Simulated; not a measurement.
Coupled-cluster diagnostics for the cluster Al2Sb2.

Geometry of the singlet (r2SCAN-D4/def2-SVP):

```xyz
4

Al    0.401    0.424    1.150
Al   -0.401   -0.424   -1.150
Sb   -2.118    0.559    0.532
Sb    2.118   -0.559   -0.532
```

In the def2 sets Sb takes a core potential; there is no spin–orbit coupling. Correlated methods freeze 18 core orbitals; core or outer-core shells of Sb are correlated, in sets that lack core-valence functions. The geometry of the singlet was relaxed on an unsound state (an occupied level 0.00 eV above an empty one). Another isomer (singlet) lies 0.43 eV lower at PBE0-D4/def2-TZVP; other spin states weren't run for this one.

(1) Estimate the CCSD(T) correlation energy, the shares of MP2 and (T), T1 and the reference's ⟨S²⟩ for: charge 0, singlet, own geometry in def2-TZVPP; and the rough time on 4 threads of Arm Neoverse V1 on a shared host.

Results:

(1) 
```tsv
state	basis	correlation (eV)	MP2 share (%)	(T) share (%)	T1	⟨S²⟩ (pure)	wall time	remarks
charge 0, singlet, own geometry	def2-TZVPP	-22.779	97.9	5.0	0.019	0.00 (0.00)	65 s	restricted SCF unstable
```
Customary marks for T1 are 0.02 (closed shells), 0.045 (open shells) and about 0.05 (3d metals). T1 stays under 0.02 throughout.
